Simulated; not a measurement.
Cost and result for the atomization energy of `C[SiH](O)[SbH2]` (11 atoms, 10 bonds).

Z-matrix (Å, degrees):
```
C
Si 1 1.866
H 1 1.093 2 110.1
H 1 1.094 2 111.0 3 119.5
H 1 1.092 2 110.9 3 -119.7
O 2 1.656 1 111.9 3 179.1
Sb 2 2.571 1 114.0 3 61.3
H 2 1.495 1 108.4 3 -59.2
H 6 0.959 2 117.6 1 61.1
H 7 1.710 2 91.0 1 36.3
H 7 1.712 2 89.7 1 -54.8
```

Total charge 0; spin multiplicity 1. Correlated methods include outer-core shells of Sb, which these sets cover unevenly. Sb: def2 effective core potential. The structure was optimised at the PBE0-D4/def2-TZVP level. It is one conformer, not always the lowest. Program: an electronic-structure code. All runs use 4 threads of an Arm Neoverse V1 on a shared host. Times are those of one run each, without the atoms' runs, and a repeat can differ threefold. Electronic energies, without spin–orbit coupling; frozen cores. CCSD(T)/CBS adds CCSD(T) − MP2 in def2-TZVPP to the MP2 limit, and its time is that of the two runs behind it. T1 = 0.013. With those shells the extrapolation isn't a true limit. B3LYP takes the VWN-RPA correlation (the form of Gaussian; ORCA's B3LYP/G).

CCSD(T)/CBS is a level of theory with its own doubt, some kJ/mol a heavy atom from the limit and from the frozen cores, so smaller differences don't rank the functionals.

| level | functions | wall time | atomization (kJ/mol) | difference from CCSD(T)/CBS | per bond |
| --- | --- | --- | --- | --- | --- |
| PBE-D4/def2-TZVPP (with forces) | 252 | 2.9 s | 3613.8 | 7.6 | 0.8 |
| PBE0-D4/def2-TZVPP | 252 | 3.5 s | 3561.9 | -44.3 | -4.4 |
| B3LYP-D4/def2-TZVPP (with forces) | 252 | 5.5 s | 3597.3 | -8.9 | -0.9 |
| r2SCAN-D4/def2-TZVPP (with forces) | 252 | 6 s | 3585.9 | -20.3 | -2.0 |
| B2PLYP/def2-TZVPP | 252 | 7 s | 3541.7 | -64.5 | -6.5 |
| ωB97X-V/def2-TZVPP | 252 | 9.5 s | 3617.4 | 11.2 | 1.1 |
| ωB97M-V/def2-TZVPP (with forces) | 252 | 14 s | 3592.9 | -13.3 | -1.3 |
| MP2/def2-QZVPP | 476 | 24 s | 3563.6 | -42.6 | -4.3 |
| CCSD(T)/def2-TZVPP | 252 | 4.1 min | 3499.5 | -106.7 | -10.7 |
| CCSD(T)/CBS(def2) | – | 4.5 min | 3606.2 | 0.0 | 0.0 |

From PBE to PBE0 (25 % exact exchange), in def2-TZVPP and without D4, the atomization energy moves by −48.2 kJ/mol: exact exchange takes away binding that semilocal exchange gives to molecules. The D4 term adds +40.8 kJ/mol with B3LYP and +21.6 kJ/mol with PBE0; it sums over pairs of atoms, weighted by their polarisabilities, and B3LYP, whose exchange is more repulsive, gets the larger term. In def2-TZVPP, CCSD(T) changes the Hartree–Fock value by +927.6 kJ/mol (the triples alone add +47.7 kJ/mol) and MP2 changes it by +928.0 kJ/mol; breaking electron pairs costs correlation energy, which Hartree–Fock lacks.
